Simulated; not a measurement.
All-electron atom: H I in 2p1 (not the ground configuration).

Method: scalar-relativistic Kohn-Sham, MS2 meta-GGA, spin-polarised, spherical densities, finite nucleus; open shells are filled with parallel spins first; meta-GGA in the generalised Kohn-Sham scheme; Gaussian nuclear charge, rms radius 0.8783 fm; computed with a radial shooting solver on a logarithmic mesh with Libxc functionals.

Energy parts (hartree):
part                    energy
total                 -0.12417
kinetic                0.11991
electron-nucleus      -0.24476
Hartree                0.08963
exchange-correlation  -0.08895

Orbitals (lengths in bohr, moments of r in powers of bohr; <r^-3> diverges for s and p1/2; r(max) is where P^2 peaks):
orbital,occ.,eigenvalue (hartree),<r^2>,<r^-3>,r(max)
2p up,1,-0.06249,30.65,0.03777,4.144

The highest occupied level is 2p up at -1.700 eV. The density falls to 0.001 e/bohr^3 at r = 3.96 bohr. Spin moment in Bohr magnetons: 1. Summed over all electrons, <r^2> = 30.65 bohr^2, which gives a Langevin (diamagnetic) susceptibility term of -24.3 x 10^-6 cm^3/mol.

Time and hardware: the calculation behind this needed 0.02 s on one thread (processor not recorded).
